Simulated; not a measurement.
Isolated molecules relaxed with PBE0-D4/def2-TZVP; ΔE leaves out vibrations. CCSD(T)/CBS is the MP2 limit (def2-TZVPP, def2-QZVPP) plus CCSD(T) − MP2 in def2-TZVPP, frozen cores. This one scheme is used for every species. Functionals use def2-TZVPP. B3LYP here is the variant with VWN-RPA as its local correlation; programs differ in this. One conformer a species, not always the lowest. Close contacts that the SMILES don't draw, and that count in the energies: S···B 2.16 Å in `[SiH3]B([SiH3])C=S`.

Consider the formal exchange of groups at a B–C bond: `[SiH3]B([SiH3])C=S` + SiH₄ → `[SiH3]B([SiH3])[SiH3]` + `C=S`.

```tsv
level	ΔE (kcal/mol)
B3LYP-D4	16.2
MP2/def2-TZVPP	19.2
CCSD(T)/def2-TZVPP	14.6
SCS-MP2/def2-QZVPP	15.8
```

Question: What does CCSD(T)/CBS give? (An estimate is asked.)

Answer: The calculation gave: +14.8 kcal/mol. The listed levels differ from it by 1.4, 4.4, -0.2, 1.0 kcal/mol.

Largest T1 diagnostic among the species: 0.021, so the coupled-cluster value is less sure than usual.

The D4 term adds +1.4 kcal/mol with B3LYP and +0.7 kcal/mol with PBE0; it sums over pairs of atoms, weighted by their polarisabilities, and B3LYP, whose exchange is more repulsive, gets the larger term. From PBE to PBE0 (25 % exact exchange), in def2-TZVPP and without D4, ΔE moves by −2.2 kcal/mol. In def2-TZVPP, CCSD(T) changes the Hartree–Fock value by +8.3 kcal/mol (the triples alone add +2.7 kcal/mol) and MP2 changes it by +12.9 kcal/mol.

CCSD(T)/CBS has its own doubt, a few kJ/mol and more with outer-core shells, so smaller differences from it don't rank the levels.

Wall times of runs on species here (4 to 13 atoms): PBE0-D4/def2-TZVPP single point (4 runs), 0.45 to 4.7 s each on 2 to 4 threads; PBE0-D4/def2-TZVP vibrational analysis (3 runs), 9 s to 2.3 min each on 2 to 4 threads; MP2/def2-QZVPP single point (2 runs), 21 to 35 s each on 4 threads; CCSD(T)/def2-TZVPP single point (4 runs), 1 s to 3.4 min each on 2 to 4 threads. They ran on Arm Neoverse V1 or Arm Neoverse V2 (where recorded). Some hosts were shared with other jobs. The program was a development build.
